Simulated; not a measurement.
`[CH3][AlH][BH]O` + `N#CO` → `N#COBO` + `[CH3][AlH2]`  (cleavage of the B–Al bond)

Program: an electronic-structure code. Geometries: PBE0-D4/def2-TZVP. ΔE: electronic, gas phase. CCSD(T)/CBS adds triple-zeta CCSD(T) − MP2 to the extrapolated MP2 energy (def2 sets, frozen cores). This one scheme is used for every species. DFT in def2-TZVPP. B3LYP here is the variant with VWN-RPA as its local correlation; programs differ in this. Each species was taken in one conformer, which may not be the lowest.

`[CH3][AlH][BH]O`:

Cartesian coordinates in Å:
```
C 0.567 1.540 -0.398
Al -0.883 0.215 -0.368
B -0.547 -1.757 0.480
O 0.651 -2.111 1.010
H 0.275 2.435 0.163
H 1.519 1.194 0.013
H 0.756 1.876 -1.424
H -2.285 0.666 -0.983
H -1.367 -2.638 0.535
H 1.315 -1.418 0.973
```

`N#CO`:

Cartesian coordinates in Å:
```
N 0.004 0.229 1.600
C -0.028 0.195 0.448
O -0.080 0.225 -0.841
H 0.104 -0.649 -1.208
```

`N#COBO`:

```xyz
7

N    -0.494    2.352   -1.532
C    -0.607    1.462   -0.809
O    -0.786    0.489    0.008
B     0.211   -0.460    0.245
O    -0.135   -1.408    1.122
H     1.258   -0.377   -0.317
H     0.553   -2.057    1.282
```

`[CH3][AlH2]`:

Z-matrix (Å, degrees):
```
C
Al 1 1.950
H 1 1.093 2 112.5
H 1 1.093 2 112.6 3 123.1
H 1 1.097 2 109.5 3 -118.4
H 2 1.590 1 120.6 3 29.8
H 2 1.590 1 120.6 3 -151.5
```

| level | ΔE (kcal/mol) | difference from CCSD(T)/CBS |
| --- | --- | --- |
| PBE-D4 | -38.1 | 2.9 |
| revPBE-D4 | -38.1 | 2.9 |
| B3LYP-D4 | -42.3 | -1.3 |
| PBE-QIDH | -41.9 | -0.9 |
| revPBE | -37.4 | 3.6 |
| BLYP | -41.0 | 0.0 |
| r2SCANh | -42.5 | -1.5 |
| r2SCAN0 | -42.9 | -1.9 |
| BHLYP | -44.6 | -3.6 |
| HF/def2-TZVPP | -46.9 | -5.9 |
| CCSD(T)/CBS | -41.0 | 0 |

Largest T1 diagnostic among the species: 0.015.

In def2-TZVPP, CCSD(T) changes the Hartree–Fock value by +5.6 kcal/mol (the triples alone add +0.6 kcal/mol) and MP2 changes it by +3.8 kcal/mol. From PBE to PBE0 (25 % exact exchange), in def2-TZVPP and without D4, ΔE moves by −1.6 kcal/mol.

CCSD(T)/CBS has its own doubt, a few kJ/mol and more with outer-core shells, so smaller differences from it don't rank the levels.

Wall times of runs on species here (4 to 10 atoms): revPBE-D4/def2-TZVPP single point (4 runs), 1.4 to 2.6 s each; PBE-D4/def2-TZVPP single point (4 runs), 1.3 to 3.3 s each; PBE0-D4/def2-TZVPP single point (4 runs), 1.2 to 3.3 s each; PBE0-D4/def2-TZVP relaxation (4 runs), 4.3 s to 4.4 min each; CCSD(T)/def2-TZVPP single point (4 runs), 6 to 85 s each; PBE0-D4/def2-TZVP vibrational analysis (4 runs), 22 s to 2.4 min each. They ran on 2 threads of AMD EPYC 7R13 or Arm Neoverse V1 (where recorded). Some hosts were shared with other jobs. The program was a development build.
